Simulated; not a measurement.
Results of a calculation; reference values are marked as such.
Mo, 42 electrons, occupied as [Kr] 4d5 5s1. Level of theory: Dirac Kohn-Sham, PBE, spin-unpolarised, spherical densities, point nucleus; open shells fill j = l - 1/2 first (a radial shooting solver on a logarithmic mesh with Libxc functionals).

Normalised radial functions P(r) = r R(r) (large component), r in bohr:

| r | 4p3/2 | 5s1/2 | 4d3/2 |
|---|---|---|---|
| 0.002137 | 0.0015 | 0.0189 | 0.0000 |
| 0.002873 | 0.0027 | 0.0242 | 0.0000 |
| 0.003832 | 0.0046 | 0.0305 | 0.0000 |
| 0.005152 | 0.0081 | 0.0380 | 0.0001 |
| 0.006871 | 0.0138 | 0.0461 | 0.0002 |
| 0.009238 | 0.0235 | 0.0545 | 0.0004 |
| 0.01242 | 0.0395 | 0.0614 | 0.0008 |
| 0.01657 | 0.0639 | 0.0645 | 0.0018 |
| 0.02227 | 0.1015 | 0.0603 | 0.0040 |
| 0.02971 | 0.1528 | 0.0451 | 0.0085 |
| 0.03994 | 0.2195 | 0.0149 | 0.0177 |
| 0.05327 | 0.2879 | -0.0280 | 0.0348 |
| 0.07162 | 0.3361 | -0.0760 | 0.0664 |
| 0.09629 | 0.3177 | -0.1061 | 0.1180 |
| 0.1284 | 0.1898 | -0.0902 | 0.1892 |
| 0.1727 | -0.0661 | -0.0123 | 0.2732 |
| 0.2303 | -0.3603 | 0.0968 | 0.3345 |
| 0.3096 | -0.5292 | 0.1640 | 0.3253 |
| 0.413 | -0.3839 | 0.1066 | 0.1991 |
| 0.5552 | 0.0996 | -0.0728 | -0.0558 |
| 0.7465 | 0.6784 | -0.2412 | -0.3729 |
| 0.9956 | 0.9988 | -0.2336 | -0.6311 |
| 1.339 | 0.9123 | -0.0042 | -0.7409 |
| 1.785 | 0.5764 | 0.3074 | -0.6828 |
| 2.4 | 0.2488 | 0.5363 | -0.5238 |
| 3.201 | 0.0740 | 0.5781 | -0.3484 |
| 4.304 | 0.0129 | 0.4521 | -0.1934 |
| 5.787 | 0.0012 | 0.2586 | -0.0866 |
| 7.718 | 0.0000 | 0.1073 | -0.0305 |
| 10.38 | 0.0000 | 0.0278 | -0.0071 |

4p3/2: eigenvalue -37.581 eV, 2 radial nodes at r = 0.162, 0.528 bohr, <r> = 1.25 bohr, 90 % of the charge inside 1.86 bohr. 5s1/2: eigenvalue -4.067 eV, 4 radial nodes at r = 0.0445, 0.179, 0.499, 1.34 bohr, <r> = 3.60 bohr, 90 % of the charge inside 5.44 bohr. 4d3/2: eigenvalue -3.811 eV, 1 radial node at r = 0.525 bohr, <r> = 1.99 bohr, 90 % of the charge inside 3.32 bohr.

Run time: the run behind this took 0.18 s of wall time on one thread (processor not recorded).
